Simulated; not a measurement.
Results of a calculation; reference values are marked as such.
All-electron atom: Og108+ in [Ne] (not the ground configuration). Level of theory: scalar-relativistic Kohn-Sham, r2SCAN, spin-polarised, spherical densities, finite nucleus; meta-GGA in the generalised Kohn-Sham scheme; Fermi nuclear charge, rms radius 6.14 fm (estimated from 0.836 A^(1/3) + 0.57 fm) (a radial shooting solver on a logarithmic mesh with Libxc functionals).

Radial electron density D(r) = 4 pi r^2 rho(r):

```
   r/bohr * D(r) (the largest magnitude, 203, reaches the edge; | marks zero)
0.0004268 |          *
0.0005255 |             *
 0.000647 |                *
0.0007966 |                   *
0.0009808 |                       *
 0.001208 |                            *
 0.001487 |                                 *
 0.001831 |                                     *
 0.002254 |                                          *
 0.002775 |                                              *
 0.003417 |                                                 *
 0.004207 |                                                  *
 0.005179 |                                                  *
 0.006377 |                                               *
 0.007851 |                                           *
 0.009666 |                                       *
   0.0119 |                                    *
  0.01465 |                                      *
  0.01804 |                                           *
  0.02221 |                                                 *
  0.02735 |                                                      *
  0.03367 |                                                    *
  0.04146 |                                          *
  0.05104 |                           *
  0.06284 |             *
  0.07737 |    *
  0.09526 |*
   0.1173 *
   0.1444 *
   0.1778 *
```

D(r) has 2 maxima, at r = 0.00434, 0.0289 bohr, and minima at 0.0125 bohr, inside which lie 1.89 electrons.

The calculation behind this took 0.12 s (wall time) on one thread (processor not recorded).
